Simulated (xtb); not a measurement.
CH8ClNSi2, SMILES C[Si@@H](Cl)N[SiH3]. All values are semi-empirical tight-binding results from xtb (GFN2-xTB unless named), good for trends rather than for accurate numbers. The structure is a stationary point at GFN2-xTB. The structure was generated by enumeration; whether it is a known compound was not checked. Other conformers were not sampled.

Computed properties:
* **orbital gap**: 5.31 eV
* **dipole moment**: 2.31 D
* **zero-point energy**: 53.9 kcal/mol
* **G − E(el) at 298.15 K (modified RRHO)**: 32.0 kcal/mol
* **static polarisability (D4 model)**: 93.3 bohr³
* **solvation energy, GFN2-xTB/ALPB(water)**: -0.8 kcal/mol
* **solvation energy, GFN2-xTB/ALPB(hexane)**: -4.0 kcal/mol
